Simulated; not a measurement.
Born–Oppenheimer molecular dynamics of GeH6OS (9 atoms, charge 0, multiplicity 1). It starts at the highest image of a converged band. Of that band: Neighbouring images differ by up to 1.5 eV, so the band resolves the path poorly. A vibrational analysis at the climbing image gives one clearly imaginary mode, 1147i cm⁻¹: a first-order saddle point.

The calculation used RKS PBE-D4/def2-SVP.

- ensemble: NVE (velocity Verlet)
- time step: 0.5 fs
- steps asked: 200
- starting velocities drawn for: 300 K
- seed: 2164

First frame:

```xyz
9
Properties=species:S:1:pos:R:3
Ge 0.239 0.147 -0.007
H -0.416 0.246 1.739
O 1.822 -0.114 -0.859
H 1.876 -1.066 -1.078
H -0.769 1.098 -0.693
H -0.271 -1.342 0.056
S 1.381 2.122 1.240
H 2.404 1.336 1.680
H 0.221 1.033 1.836
```

**Question.** How far do the bonds stretch over the last three quarters of this one trajectory? (Pairs bonded in most of those frames.)

**Answer.** 
```json
{"bond": "Ge1–H2", "mean (Å)": "1.574", "spread (Å)": "0.090", "shortest": "1.43", "longest": "1.71"}
{"bond": "Ge1–O3", "mean (Å)": "1.831", "spread (Å)": "0.023", "shortest": "1.79", "longest": "1.86"}
{"bond": "Ge1–H5", "mean (Å)": "1.550", "spread (Å)": "0.035", "shortest": "1.49", "longest": "1.61"}
{"bond": "Ge1–H6", "mean (Å)": "1.576", "spread (Å)": "0.043", "shortest": "1.50", "longest": "1.65"}
{"bond": "O3–H4", "mean (Å)": "0.977", "spread (Å)": "0.012", "shortest": "0.96", "longest": "0.99"}
{"bond": "S7–H8", "mean (Å)": "1.366", "spread (Å)": "0.019", "shortest": "1.34", "longest": "1.41"}
{"bond": "S7–H9", "mean (Å)": "1.381", "spread (Å)": "0.031", "shortest": "1.33", "longest": "1.43"}
```

Mean temperature of the second half: 1762 K. The conserved energy stayed within 0.14 meV per atom of its start (net change 0.074 meV per atom), so the integration is sound. The kinetic energy rose, since the run started high on the potential surface and went downhill. It ends in pieces (GeH4O + H2S), so much of that is their flight and rotation, not heat. A run of 0.1 ps of so small a system gives no equilibrium averages. The orbitals stay closed-shell, which can raise the energy where a bond breaks towards radicals; this wasn't checked here.

Time of the run: 3.5 min on 2 threads of Arm Neoverse V2, with other jobs on the host, peak memory 0.14 GiB.
